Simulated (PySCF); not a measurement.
Orbital gap (eV) of eight compounds of closed-shell metals: PBE beside M06-2X, computed with PySCF for isolated molecules in the bases named; differences from unrounded values. The eight are the first of their class met in an unordered collection, after screening for sound electronic states; none was chosen by its value. Each molecule has one DFT geometry for both levels.

```tsv
molecule	basis	M06-2X	PBE	difference
AlH5OP2, SMILES [Al]([PH2])([OH])[PH2]	def2-TZVP	7.53	4.26	-3.27
CAlCl2F3, SMILES F[C](F)(F)[Al]([Cl])[Cl]	def2-TZVP	9.45	5.28	-4.17
Zn(Br)(OMe) (CH3BrOZn), SMILES C[O][Zn][Br]	def2-TZVP	8.39	3.82	-4.57
Ga(F)(OH)2(SH2) (FGaH4O2S), SMILES S.[OH][Ga]([OH])[F] (of its parts, which are bonded in the computed structure), neutral, multiplicity 1	def2-TZVP	10.47	(withheld)	(withheld)
Ga(Br)2(OH) (Br₂GaHO), SMILES [OH][Ga]([Br])[Br]	def2-TZVP	9.06	4.73	-4.33
Ga(Me)(NH2)2 (CH7GaN2), SMILES [CH3][Ga]([NH2])[NH2]	def2-TZVP	9.03	(withheld)	(withheld)
Ga(Me)(PH2)2 (CH7GaP2), SMILES [CH3][Ga]([PH2])[PH2]	def2-TZVP	7.01	(withheld)	(withheld)
CH3AlBrFO, SMILES [Br][Al]([O]C)[F]	def2-TZVP	9.59	5.16	-4.43
```

Q: Fill in the missing entries. (An estimate is asked for; the answer gives what the named calculation found.)

A: 
- Ga(Me)(NH2)2 (CH7GaN2), SMILES [CH3][Ga]([NH2])[NH2], PBE: 4.72
- Ga(Me)(NH2)2 (CH7GaN2), SMILES [CH3][Ga]([NH2])[NH2], difference: -4.31
- Ga(Me)(PH2)2 (CH7GaP2), SMILES [CH3][Ga]([PH2])[PH2], PBE: 3.76
- Ga(Me)(PH2)2 (CH7GaP2), SMILES [CH3][Ga]([PH2])[PH2], difference: -3.24
- Ga(F)(OH)2(SH2) (FGaH4O2S), SMILES S.[OH][Ga]([OH])[F] (of its parts, which are bonded in the computed structure), neutral, multiplicity 1, PBE: 5.43
- Ga(F)(OH)2(SH2) (FGaH4O2S), SMILES S.[OH][Ga]([OH])[F] (of its parts, which are bonded in the computed structure), neutral, multiplicity 1, difference: -5.04

PBE lies below M06-2X in 8 and above it in 0 of the eight; the mean signed difference is -4.17 and the largest -5.04 eV.
